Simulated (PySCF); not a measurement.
Species: C₅H₃O₃ (charge -1).
Z-matrix (Å and degrees, PBE0-D3(BJ)/def2-SVP geometry), rows numbered from 1:
```
O 
C   1  1.2453
O   2  1.2400  1  131.53
C   2  1.5347  1  112.59  3   179.81
C   4  1.3715  2  130.68  1    -1.40
C   5  1.4282  4  106.96  2  -179.40
C   6  1.3673  5  105.43  4    -0.04
O   7  1.3439  6  110.50  5     0.05
H   5  1.0867  4  123.49  2     0.49
H   6  1.0900  5  128.27  4   179.86
H   7  1.0886  6  133.03  5   179.99
```

Computed, not measured: PBE0-D3(BJ)/def2-SVP geometry optimisation, gas phase in PySCF.

Masses are those of the commonest isotopes; rigid-rotor values at the optimised geometry. 

(1) Give the principal moments of inertia and the rotational constants in MHz.

(2) What kind of rotor is it?

(3) What does the inertial defect say?

(4) List the rotational levels J(Ka,Kc) to J = 5 (K).

(5) Which lines would a microwave search look for?

(6) Estimate the classical rotational partition function at 25 K, 100 K and 200 K.

## Answers

(1) Ia = 94.98, Ib = 303.72, Ic = 398.68 u·Å²; 505379 MHz·u·Å²/I gives A = 5321, B = 1664, C = 1268 MHz.

(2) An asymmetric top. Ray's parameter κ = (2B − A − C)/(A − C) = -0.804; −1 is the prolate and +1 the oblate limit.

(3) Planar: Δ = Ic − Ia − Ib = -0.02 u·Å². For a rigid frame Δ = −2 Σ m c², so it vanishes when all atoms lie in the ab plane; here none is more than 0.02 Å from it.

(4) Above 0(0,0), as E/k:
J = 1: 1(0,1) 0.141, 1(1,1) 0.316, 1(1,0) 0.335
J = 2: 2(0,2) 0.421, 2(1,2) 0.579, 2(1,1) 0.636, 2(2,1) 1.162, 2(2,0) 1.164
J = 3: 3(0,3) 0.837, 3(1,3) 0.971, 3(1,2) 1.085, 3(2,2) 1.584, 3(2,1) 1.592, 3(3,1) 2.510, 3(3,0) 2.510
J = 4: 4(0,4) 1.386, 4(1,4) 1.493, 4(1,3) 1.683, 4(2,3) 2.146, 4(2,2) 2.167, 4(3,2) 3.076, 4(3,1) 3.076, 4(4,1) 4.368, 4(4,0) 4.368
J = 5: 5(0,5) 2.062, 5(1,5) 2.143, 5(1,4) 2.427, 5(2,4) 2.846, 5(2,3) 2.894, 5(3,3) 3.784, 5(3,2) 3.786, 5(4,2) 5.075, 5(4,1) 5.075, 5(5,1) 6.737, 5(5,0) 6.737

(5) The dipole components (about the centre of mass, as the species is charged) are |μa| = 7.60 D, |μb| = 0.27 D, |μc| = 0.00 D; the mirror of this Cs structure is the ab plane, so μc vanishes by symmetry and there are no c-type lines. The squared components, which scale the intensities, stand as 1.00 : 0.00 (a : b). Some lines, for components of 0.1 D or more:

```json
{"type": "a", "branch": "Q", "J(Ka,Kc)": "2(1,1) ← 2(1,2)", "MHz": "1189", "lower level (cm⁻¹)": "0.402"}
{"type": "a", "branch": "Q", "J(Ka,Kc)": "3(1,2) ← 3(1,3)", "MHz": "2376", "lower level (cm⁻¹)": "0.675"}
{"type": "a", "branch": "R", "J(Ka,Kc)": "1(0,1) ← 0(0,0)", "MHz": "2932", "lower level (cm⁻¹)": "0.000"}
{"type": "a", "branch": "R", "J(Ka,Kc)": "2(1,1) ← 1(1,0)", "MHz": "6260", "lower level (cm⁻¹)": "0.233"}
{"type": "a", "branch": "R", "J(Ka,Kc)": "3(2,1) ← 2(2,0)", "MHz": "8916", "lower level (cm⁻¹)": "0.809"}
{"type": "b", "branch": "Q", "J(Ka,Kc)": "3(2,1) ← 3(1,2)", "MHz": "10548", "lower level (cm⁻¹)": "0.754"}
{"type": "b", "branch": "Q", "J(Ka,Kc)": "2(2,1) ← 2(1,2)", "MHz": "12160", "lower level (cm⁻¹)": "0.402"}
{"type": "b", "branch": "R", "J(Ka,Kc)": "2(2,1) ← 1(1,0)", "MHz": "17231", "lower level (cm⁻¹)": "0.233"}
{"type": "b", "branch": "Q", "J(Ka,Kc)": "3(3,1) ← 3(2,2)", "MHz": "19295", "lower level (cm⁻¹)": "1.101"}
{"type": "b", "branch": "R", "J(Ka,Kc)": "3(2,1) ← 2(1,2)", "MHz": "21106", "lower level (cm⁻¹)": "0.402"}
{"type": "b", "branch": "R", "J(Ka,Kc)": "3(3,0) ← 2(2,1)", "MHz": "28091", "lower level (cm⁻¹)": "0.808"}
```

(6) Point group Cs, symmetry number σ = 1; q = (√π/σ)·√((kT/h)³/(ABC)), k/h = 20836.6 MHz/K: 6290 at 25 K, 50300 at 100 K, 142000 at 200 K.

Stationary, but not proved a minimum. The geometry's basis has no diffuse functions, a weakness for an anion. Zero-point vibration and centrifugal distortion are left out.

The PBE0-D3(BJ)/def2-SVP geometry optimisation behind this (11 atoms in its input) took 60 s of wall time on one thread (processor not recorded).
